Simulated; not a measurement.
Values are calculated unless marked as measured or tabulated.
Task: The plutonium ion Pu16+, configuration [Xe] 4f14 5d10. Level of theory: non-relativistic Kohn-Sham, LDA (Slater exchange, Perdew-Wang correlation), spin-unpolarised, spherical densities, point nucleus; relativity is left out, which matters for an element this heavy (a radial shooting solver on a logarithmic mesh with Libxc functionals). Some entries of the table are withheld. Estimate them.

orbital  occ.  eigenvalue (eV)  <r> (bohr)
1s          2        -105276.4     0.01609
2s          2        -18579.18         (1)
2p          6        -18001.94     0.05671
3s          2        -4930.191      0.1672
3p          6        -4645.772      0.1585
3d         10        -4112.653         (2)
4s          2        -1467.217      0.3553
4p          6        -1334.917      0.3542
4d         10        -1087.573      0.3492
4f         14        -744.3090      0.3335
5s          2        -531.8133      0.7142
5p          6        -478.5162      0.7380
5d         10        -383.5841      0.7948

Result: 
(1) 2s <r> (bohr): 0.06729
(2) 3d <r> (bohr): 0.1372

Cost: the calculation behind this took 0.12 s of wall time on one thread (processor not recorded).
